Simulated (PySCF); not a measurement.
PySCF input for Al(H)(Me)2(OH2) (C2H9AlO), SMILES O.[CH3][AlH][CH3] (of its parts, which are bonded in the computed structure), neutral, multiplicity 1, ωB97X/def2-TZVP. Geometry optimised at ωB97X-D3(BJ)/def2-SVP. The structure was generated by enumeration; whether it is a known compound was not checked.

```python
import numpy as np
from pyscf import gto, scf, dft, lo
from pyscf.data import radii
from pyscf.prop.polarizability import rks as pol

mol = gto.M(
    atom='''
    Al    0.39482263   -0.26276309   -0.20461590
    H     1.79457100   -0.07860923   -0.98397828
    C     0.46535068   -0.38642075    1.77117307
    H     1.20929562    0.28734507    2.23439326
    H     0.74538706   -1.40844934    2.08450906
    H    -0.51235782   -0.18316956    2.24647684
    C    -1.07710687   -1.16439884   -1.15075253
    H    -2.04684663   -1.02587401   -0.64077726
    H    -0.90088423   -2.25410743   -1.20470157
    H    -1.19631926   -0.81418793   -2.19093926
    O    -0.11714192    1.72853515   -0.29548524
    H    -0.12684809    2.13072423    0.58513786
    H     0.50898047    2.23888482   -0.82875510
    ''',
    basis='def2-TZVP',
    charge=0,
    spin=0,
    max_memory=1600,
    verbose=4,
)
mf = dft.RKS(mol, xc='wb97x').density_fit(auxbasis='def2-universal-jkfit')
mf.grids.level = 3
mf.conv_tol = 1e-10
mf.max_cycle = 100
mf.kernel()
mf.analyze()

# [left out here: the lines that compute and print the populations, bond orders and multipoles]
```

Log of the run:

```
[...]
MO #111 energy= 2.21678576028881   occ= 0
MO #112 energy= 2.25521808510035   occ= 0
MO #113 energy= 2.28564594005315   occ= 0
MO #114 energy= 2.29185014973289   occ= 0
MO #115 energy= 2.31326390827437   occ= 0
MO #116 energy= 2.33459994423903   occ= 0
MO #117 energy= 2.38073815722595   occ= 0
MO #118 energy= 2.43348853796941   occ= 0
MO #119 energy= 2.45845665702917   occ= 0
MO #120 energy= 2.48873224805372   occ= 0
MO #121 energy= 2.5054981683026    occ= 0
MO #122 energy= 2.51707118653676   occ= 0
MO #123 energy= 2.5229572198274    occ= 0
MO #124 energy= 2.54186531239358   occ= 0
MO #125 energy= 2.55337262266123   occ= 0
MO #126 energy= 2.60594017009926   occ= 0
MO #127 energy= 2.61947595291334   occ= 0
MO #128 energy= 2.65613460052316   occ= 0
MO #129 energy= 2.6941250766027    occ= 0
MO #130 energy= 2.71322220948502   occ= 0
MO #131 energy= 2.7183471234735    occ= 0
MO #132 energy= 2.74314082488777   occ= 0
MO #133 energy= 2.76327619502323   occ= 0
MO #134 energy= 2.8235282134609    occ= 0
MO #135 energy= 2.90490007110647   occ= 0
MO #136 energy= 2.93211647792349   occ= 0
MO #137 energy= 3.00372460206948   occ= 0
MO #138 energy= 3.02993093314491   occ= 0
MO #139 energy= 3.12769106110107   occ= 0
MO #140 energy= 3.24522497625127   occ= 0
MO #141 energy= 3.26210625872784   occ= 0
MO #142 energy= 3.27398590843577   occ= 0
MO #143 energy= 3.31843480878776   occ= 0
MO #144 energy= 3.32131221674991   occ= 0
MO #145 energy= 3.3426344223148    occ= 0
MO #146 energy= 3.41124463789591   occ= 0
MO #147 energy= 3.42278175322506   occ= 0
MO #148 energy= 3.43971484614485   occ= 0
MO #149 energy= 3.44158765512578   occ= 0
MO #150 energy= 3.46110862193528   occ= 0
MO #151 energy= 3.47279233018348   occ= 0
MO #152 energy= 3.64766678669879   occ= 0
MO #153 energy= 3.66434786086724   occ= 0
MO #154 energy= 3.67235995803588   occ= 0
MO #155 energy= 3.70148579858938   occ= 0
MO #156 energy= 3.70951408166856   occ= 0
MO #157 energy= 3.72695462435419   occ= 0
MO #158 energy= 3.7464686251383    occ= 0
MO #159 energy= 4.00380984823838   occ= 0
MO #160 energy= 4.35215378204888   occ= 0
MO #161 energy= 4.36806101279848   occ= 0
MO #162 energy= 4.37794885067418   occ= 0
MO #163 energy= 4.39317975023914   occ= 0
MO #164 energy= 4.44238643243325   occ= 0
MO #165 energy= 4.46482083050563   occ= 0
MO #166 energy= 5.14718810401119   occ= 0
MO #167 energy= 5.26282650954379   occ= 0
MO #168 energy= 5.41688022591191   occ= 0
MO #169 energy= 5.46145610011406   occ= 0
MO #170 energy= 5.4958459948115    occ= 0
MO #171 energy= 6.02211571334248   occ= 0
MO #172 energy= 6.28154081573124   occ= 0
MO #173 energy= 6.49989674280489   occ= 0
MO #174 energy= 6.53200250920025   occ= 0
MO #175 energy= 6.55569122002353   occ= 0
MO #176 energy= 6.95391905969436   occ= 0
MO #177 energy= 7.02400102236203   occ= 0
MO #178 energy= 8.30367516822043   occ= 0
MO #179 energy= 9.53425792997008   occ= 0
MO #180 energy= 9.64316032771342   occ= 0
MO #181 energy= 9.74039898549467   occ= 0
MO #182 energy= 22.2435889490287   occ= 0
MO #183 energy= 22.2744517182707   occ= 0
MO #184 energy= 43.3716219410628   occ= 0
 ** Mulliken pop on meta-lowdin orthogonal AOs  **
 ** Mulliken pop  **
pop of  0 Al 1s           1.99998
pop of  0 Al 2s           1.99959
pop of  0 Al 3s           0.85287
pop of  0 Al 4s           0.00187
pop of  0 Al 5s           0.00014
pop of  0 Al 2px          1.99982
pop of  0 Al 2py          1.99977
pop of  0 Al 2pz          1.99983
pop of  0 Al 3px          0.60417
pop of  0 Al 3py          0.25661
pop of  0 Al 3pz          0.55870
pop of  0 Al 4px          0.00510
pop of  0 Al 4py          0.00238
pop of  0 Al 4pz          0.00621
pop of  0 Al 5px          0.00024
pop of  0 Al 5py          0.00017
pop of  0 Al 5pz          0.00028
pop of  0 Al 6px          0.00026
pop of  0 Al 6py          0.00012
pop of  0 Al 6pz          0.00028
pop of  0 Al 3dxy         0.00300
pop of  0 Al 3dyz         0.00156
pop of  0 Al 3dz^2        0.00732
pop of  0 Al 3dxz         0.00662
pop of  0 Al 3dx2-y2      0.00606
pop of  0 Al 4dxy         0.00042
pop of  0 Al 4dyz         0.00082
pop of  0 Al 4dz^2        0.00068
pop of  0 Al 4dxz         0.00096
pop of  0 Al 4dx2-y2      0.00095
pop of  0 Al 4f-3         0.00041
pop of  0 Al 4f-2         0.00031
pop of  0 Al 4f-1         0.00018
pop of  0 Al 4f+0         0.00040
pop of  0 Al 4f+1         0.00006
pop of  0 Al 4f+2         0.00039
pop of  0 Al 4f+3         0.00023
pop of  1 H 1s            1.20674
pop of  1 H 2s            0.00038
pop of  1 H 3s            0.00118
pop of  1 H 2px           0.00195
pop of  1 H 2py           0.00002
pop of  1 H 2pz           0.00063
pop of  2 C 1s            1.99991
pop of  2 C 2s            1.08442
pop of  2 C 3s            0.00087
pop of  2 C 4s            0.00306
pop of  2 C 5s            0.00033
pop of  2 C 2px           1.10295
pop of  2 C 2py           1.11852
pop of  2 C 2pz           1.34488
pop of  2 C 3px           0.00123
pop of  2 C 3py           0.00045
pop of  2 C 3pz           0.00332
pop of  2 C 4px           0.00023
pop of  2 C 4py           0.00015
pop of  2 C 4pz           0.00022
pop of  2 C 3dxy          0.00068
pop of  2 C 3dyz          0.00020
pop of  2 C 3dz^2         0.00047
pop of  2 C 3dxz          0.00043
pop of  2 C 3dx2-y2       0.00070
pop of  2 C 4dxy          0.00010
pop of  2 C 4dyz          0.00030
pop of  2 C 4dz^2         0.00011
pop of  2 C 4dxz          0.00051
pop of  2 C 4dx2-y2       0.00017
pop of  2 C 4f-3          0.00038
pop of  2 C 4f-2          0.00002
pop of  2 C 4f-1          0.00003
pop of  2 C 4f+0          0.00079
pop of  2 C 4f+1          0.00002
pop of  2 C 4f+2          0.00003
pop of  2 C 4f+3          0.00040
pop of  3 H 1s            0.89378
pop of  3 H 2s            0.00288
pop of  3 H 3s            0.00165
pop of  3 H 2px           0.00039
pop of  3 H 2py           0.00024
pop of  3 H 2pz           0.00036
pop of  4 H 1s            0.87510
pop of  4 H 2s            0.00280
pop of  4 H 3s            0.00176
pop of  4 H 2px           0.00007
pop of  4 H 2py           0.00055
pop of  4 H 2pz           0.00033
pop of  5 H 1s            0.89303
pop of  5 H 2s            0.00311
pop of  5 H 3s            0.00169
pop of  5 H 2px           0.00057
pop of  5 H 2py           0.00006
pop of  5 H 2pz           0.00037
pop of  6 C 1s            1.99991
pop of  6 C 2s            1.08064
pop of  6 C 3s            0.00092
pop of  6 C 4s            0.00312
pop of  6 C 5s            0.00032
pop of  6 C 2px           1.23533
pop of  6 C 2py           1.16503
pop of  6 C 2pz           1.16131
pop of  6 C 3px           0.00214
pop of  6 C 3py           0.00113
pop of  6 C 3pz           0.00168
pop of  6 C 4px           0.00018
pop of  6 C 4py           0.00010
pop of  6 C 4pz           0.00021
pop of  6 C 3dxy          0.00031
pop of  6 C 3dyz          0.00037
pop of  6 C 3dz^2         0.00076
pop of  6 C 3dxz          0.00060
pop of  6 C 3dx2-y2       0.00068
pop of  6 C 4dxy          0.00007
pop of  6 C 4dyz          0.00008
pop of  6 C 4dz^2         0.00041
pop of  6 C 4dxz          0.00020
pop of  6 C 4dx2-y2       0.00043
pop of  6 C 4f-3          0.00035
pop of  6 C 4f-2          0.00004
pop of  6 C 4f-1          0.00039
pop of  6 C 4f+0          0.00043
pop of  6 C 4f+1          0.00004
pop of  6 C 4f+2          0.00031
pop of  6 C 4f+3          0.00018
pop of  7 H 1s            0.88769
pop of  7 H 2s            0.00334
pop of  7 H 3s            0.00173
pop of  7 H 2px           0.00061
pop of  7 H 2py           0.00010
pop of  7 H 2pz           0.00023
pop of  8 H 1s            0.88003
pop of  8 H 2s            0.00278
pop of  8 H 3s            0.00171
pop of  8 H 2px           0.00019
pop of  8 H 2py           0.00068
pop of  8 H 2pz           0.00009
pop of  9 H 1s            0.88485
pop of  9 H 2s            0.00307
pop of  9 H 3s            0.00172
pop of  9 H 2px           0.00015
pop of  9 H 2py           0.00016
pop of  9 H 2pz           0.00064
pop of  10 O 1s           1.99996
pop of  10 O 2s           1.58517
pop of  10 O 3s           0.00191
pop of  10 O 4s           0.00068
pop of  10 O 5s           0.00006
pop of  10 O 2px          1.80275
pop of  10 O 2py          1.68212
pop of  10 O 2pz          1.45957
pop of  10 O 3px          0.00351
pop of  10 O 3py          0.00233
pop of  10 O 3pz          0.00427
pop of  10 O 4px          0.00038
pop of  10 O 4py          0.00078
pop of  10 O 4pz          0.00032
pop of  10 O 3dxy         0.00292
pop of  10 O 3dyz         0.00231
pop of  10 O 3dz^2        0.00197
pop of  10 O 3dxz         0.00195
pop of  10 O 3dx2-y2      0.00116
pop of  10 O 4dxy         0.00015
pop of  10 O 4dyz         0.00005
pop of  10 O 4dz^2        0.00011
pop of  10 O 4dxz         0.00012
pop of  10 O 4dx2-y2      0.00007
pop of  10 O 4f-3         0.00011
pop of  10 O 4f-2         0.00022
pop of  10 O 4f-1         0.00028
pop of  10 O 4f+0         0.00026
pop of  10 O 4f+1         0.00010
pop of  10 O 4f+2         0.00011
pop of  10 O 4f+3         0.00007
pop of  11 H 1s           0.60655
pop of  11 H 2s           0.00626
pop of  11 H 3s           0.00667
pop of  11 H 2px          0.00127
pop of  11 H 2py          0.00074
pop of  11 H 2pz          0.00087
pop of  12 H 1s           0.60415
pop of  12 H 2s           0.00639
pop of  12 H 3s           0.00677
pop of  12 H 2px          0.00129
pop of  12 H 2py          0.00077
pop of  12 H 2pz          0.00080
 [note: PySCF takes these on meta-Lowdin orbitals]
 ** Mulliken atomic charges  **
charge of    0Al =      0.68122
charge of    1H =     -0.21090
charge of    2C =     -0.66590
charge of    3H =      0.10070
charge of    4H =      0.11939
charge of    5H =      0.10118
charge of    6C =     -0.65767
charge of    7H =      0.10630
charge of    8H =      0.11452
charge of    9H =      0.10941
charge of   10O =     -0.55573
charge of   11H =      0.37764
charge of   12H =      0.37984
Dipole moment(X, Y, Z, Debye): -0.21666,  4.19006,  0.58080
Mulliken charges [ 0.5143 -0.1808 -0.6427  0.1068  0.125   0.1146 -0.6061  0.1087  0.115
  0.1098 -0.5244  0.3792  0.3806] spin [0. 0. 0. 0. 0. 0. 0. 0. 0. 0. 0. 0. 0.]
lowdin charges [-0.0357 -0.1285 -0.518   0.1206  0.1331  0.1235 -0.5084  0.1257  0.1304
  0.1256  0.0199  0.207   0.2049] spin [0. 0. 0. 0. 0. 0. 0. 0. 0. 0. 0. 0. 0.]
meta_lowdin charges [ 0.6812 -0.2109 -0.6659  0.1007  0.1194  0.1012 -0.6577  0.1063  0.1145
  0.1094 -0.5557  0.3776  0.3798] spin [0. 0. 0. 0. 0. 0. 0. 0. 0. 0. 0. 0. 0.]
IAO charges [ 0.8889 -0.2672 -0.818   0.1277  0.1468  0.1282 -0.8133  0.1335  0.1415
  0.1367 -0.5994  0.3961  0.3984] spin [0. 0. 0. 0. 0. 0. 0. 0. 0. 0. 0. 0. 0.]
bond order Al1-H2: Mayer 0.962, Wiberg (Lowdin) 0.903
bond order Al1-C3: Mayer 0.918, Wiberg (Lowdin) 1.125
bond order Al1-H4: Mayer 0.010, Wiberg (Lowdin) 0.100
bond order C3-H4: Mayer 0.956, Wiberg (Lowdin) 0.905
bond order Al1-H5: Mayer 0.015, Wiberg (Lowdin) 0.105
bond order C3-H5: Mayer 0.960, Wiberg (Lowdin) 0.895
bond order Al1-H6: Mayer 0.015, Wiberg (Lowdin) 0.103
bond order C3-H6: Mayer 0.948, Wiberg (Lowdin) 0.902
bond order Al1-C7: Mayer 0.924, Wiberg (Lowdin) 1.146
bond order Al1-H8: Mayer 0.016, Wiberg (Lowdin) 0.106
bond order C7-H8: Mayer 0.954, Wiberg (Lowdin) 0.899
bond order Al1-H9: Mayer 0.018, Wiberg (Lowdin) 0.109
bond order C7-H9: Mayer 0.954, Wiberg (Lowdin) 0.895
bond order Al1-H10: Mayer 0.013, Wiberg (Lowdin) 0.105
bond order C7-H10: Mayer 0.959, Wiberg (Lowdin) 0.901
bond order Al1-O11: Mayer 0.376, Wiberg (Lowdin) 0.758
bond order O11-H12: Mayer 0.860, Wiberg (Lowdin) 1.004
bond order O11-H13: Mayer 0.857, Wiberg (Lowdin) 1.006
dipole / D [-0.2167  4.1901  0.5808] traceless quadrupole (Buckingham) / D A [[-8.5936  1.3714 -1.1494]
 [ 1.3714 14.3992 -0.9637]
 [-1.1494 -0.9637 -5.8056]]
ESP charges [ 1.0073 -0.4075 -0.9261  0.1418  0.1907  0.1793 -0.7194  0.1272  0.1228
  0.1199 -0.6839  0.4323  0.4155]
Isotropic polarizability 59.5176022436
Polarizability anisotropy 5.96976251278
 [note: PySCF takes this from the diagonal elements only, so it depends on the axes; with the off-diagonal elements (xy 3.31, xz 2.06, yz 1.09 bohr^3) the rotation-invariant anisotropy is larger]
```

The calculation finished and met its thresholds.
